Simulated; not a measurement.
Reactions of `N[SiH](N)[Ga]([F])[Cl]`.

Program: an electronic-structure code. Geometries: PBE0-D4/def2-TZVP. ΔE: electronic, gas phase. CBS: MP2 limit from def2 TZ/QZ plus the TZ coupled-cluster correction, frozen cores. This one scheme is used for every species. For Ga outer-core shells are correlated without core-valence functions, which leaves a few kJ/mol of doubt a bond. Scalar relativity is left out up to krypton. One conformer a species, not always the lowest.

Q: Order these by ΔE at CCSD(T)/CBS, lowest first. (An estimate is asked.)
A. `N[SiH](N)[Ga]([F])[Cl]` → `[F][GaH][Cl]` + `N[Si]N`
B. `N[SiH](N)[Ga]([F])[Cl]` + silanol → `[F][GaH][Cl]` + `N[SiH](N)O[SiH3]`
C. `N[SiH](N)[Ga]([F])[Cl]` + `OCN[SiH3]` → `N[SiH](N)N[SiH3]` + `O[CH2][Ga]([F])[Cl]`
D. `N[SiH](N)[Ga]([F])[Cl]` + HCl → `N[SiH](N)Cl` + `[F][GaH][Cl]`
E. `N[SiH](N)[Ga]([F])[Cl]` + CH₃NH₂ → `CN[SiH](N)N` + `[F][GaH][Cl]`

A: B (-1.14 eV), D (-0.94 eV), C (-0.79 eV), E (-0.43 eV), A (+1.55 eV).

Largest T1 diagnostic: 0.013, for `[F][GaH][Cl]`.

Wall times of runs on species here: PBE0-D4/def2-TZVP vibrational analysis (9 runs), 1.5 s to 4.5 min each. They ran on 2 to 4 threads of various AMD EPYC, Arm Neoverse and Intel Xeon processors (where recorded), plus one NVIDIA H100 GPU for one of the runs. Some shared hosts and GPUs; development build.
